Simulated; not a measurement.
PBE against PBE0 for WF6. Each level is taken at its own relaxed geometries (where no basis is named, def2-TZVP with def2 ECPs; DFT functionals carry a dispersion term only where D3 is named).

The structure compared is the lowest at PBE0 among those that both levels reach and that pass the checks made (modes over 15 cm⁻¹, clear bonding, no singlet with degenerate open orbitals and, where defined, T1 under 0.022 for singlets or 0.03 for open shells and <S²> within 0.1 of the pure value). Its geometry at PBE:

```xyz
7

W      0.0000     0.0001     0.0000
F      1.1358    -0.4715    -1.3925
F     -1.1355     0.4704     1.3932
F     -1.1628     0.7905    -1.2144
F     -0.9001    -1.6142    -0.1891
F      0.9004     1.6143     0.1872
F      1.1622    -0.7895     1.2155
```
Charge 0, spin multiplicity 1.

```tsv
quantity	PBE	r2SCAN	B3LYP (VWN5)	PBE0
mean F–W bond of the singlet (Å)	1.858	1.843	1.846	___
highest mode of the singlet (cm⁻¹)	726	761	758	___
harmonic zero-point energy of the singlet (kcal/mol)	8.71	9.01	8.99	___
```

Q: Estimate the withheld PBE0 values from the levels shown.

A: 
- mean F–W bond of the singlet (Å), PBE0: 1.834
- highest mode of the singlet (cm⁻¹), PBE0: 780
- harmonic zero-point energy of the singlet (kcal/mol), PBE0: 9.15

PBE − PBE0: mean F–W bond of the singlet (Å) +0.024; highest mode of the singlet (cm⁻¹) -53; harmonic zero-point energy of the singlet (kcal/mol) -0.45.

From some starts the two end differently, for example:
- multiplicity 3: PBE gives same bonds, octahedral (D2h minimum); PBE0 gives same bonds, six-coordinate with largest angles of 166° and 165° (C2 minimum, +106.5 kcal/mol above the structure compared).

Open shells are unrestricted. Singlets are unrestricted at PBE, r2SCAN, B3LYP (VWN5), PBE0. Only some starts were tried; other isomers or loose complexes may lie lower. Multiplicity 5 is left out (unconverged or unlike at the two levels, or too high above the lowest end found). Modes are matched by rank, not by symmetry. The multiplicity alone is fixed; the levels may sit in different spatial states. 

PBE0 is itself an approximate functional, so these are differences between two approximations. Differences are taken before rounding.
Like structures have the same bonds, angles within 12° and torsions within 30°; open shells and d-metal species must also agree within 0.045 Å and 12 % in the top mode, and such a diatomic may not be both longer by over 0.015 Å and stiffer by over 3 % at one level, to screen out the grossest mismatches of electronic state.
Spin–orbit coupling is left out, which matters for heavy atoms.
Bonds are judged by distance (1.2 times the sum of covalent radii, 1.32 for bridging hydrogen, 1.5 where pieces are held stiffly; atoms across a flat four-ring of two O, N, S or halogen bridges, and doubly bridged s-block atoms, are not joined).
